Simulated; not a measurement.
Reactions of `[CH3][GeH]1[CH2][O]1`.

Calculated with an electronic-structure code (gas phase, PBE0-D4/def2-TZVP geometries, no zero-point term in ΔE). CCSD(T)/CBS is the MP2 limit (def2-TZVPP, def2-QZVPP) plus CCSD(T) − MP2 in def2-TZVPP, frozen cores. This one scheme is used for every species, atoms too. For atomizations the MP2-based limit and the directly extrapolated one differ by several kJ/mol either way, and by 10 to 25 for some Ge, Se and Sn compounds, so smaller differences from it don't rank the levels. No spin–orbit coupling; open shells (•) take unrestricted orbitals. Spin–orbit coupling would lower the free atoms: a little for C, O; clearly for Ge. Bonds to Ge are less sure, by a few kJ/mol each and by 10 to 20 or more in all where they break to atoms, as the def2 sets lack core-valence functions. Scalar relativity is left out up to krypton. Each species was taken in one conformer, which may not be the lowest.

Task: Order these by ΔE at CCSD(T)/CBS, lowest first. (Estimate.)
A. `[CH3][GeH]1[CH2][O]1` → 2 C• + Ge• + 6 H• + O•
B. `[CH3][GeH]1[CH2][O]1` + HCl → `[Cl][GeH]1[CH2][O]1` + CH₄
C. `[CH3][GeH]1[CH2][O]1` → `C=[C](O)[GeH3]`
D. `[CH3][GeH]1[CH2][O]1` + BH₃ → `[BH2][GeH]1[CH2][O]1` + CH₄
E. `[CH3][GeH]1[CH2][O]1` + `C=N` → `C=[N][GeH]1[CH2][O]1` + CH₄
F. `[CH3][GeH]1[CH2][O]1` + H–F → `[F][GeH]1[CH2][O]1` + CH₄

Result: B (-18.3 kcal/mol), F (-13.1 kcal/mol), D (-6.8 kcal/mol), E (-3.9 kcal/mol), C (+3.7 kcal/mol), A (+850.1 kcal/mol).

Largest T1 diagnostic: 0.018, for `[BH2][GeH]1[CH2][O]1`.

Wall times of runs on species here (2 to 10 atoms): PBE0-D4/def2-TZVPP single point (11 runs), 0.15 to 4.2 s each; PBE0-D4/def2-TZVP relaxation (11 runs), 0.65 to 62 s each; MP2/def2-QZVPP single point (6 runs), 9.5 to 32 s each; CCSD(T)/def2-TZVPP single point (11 runs), 0.25 s to 3 min each. They ran on 2 to 4 threads of various AMD EPYC, Arm Neoverse and Intel Xeon processors (where recorded). Some hosts were shared with other jobs. The program was a development build.
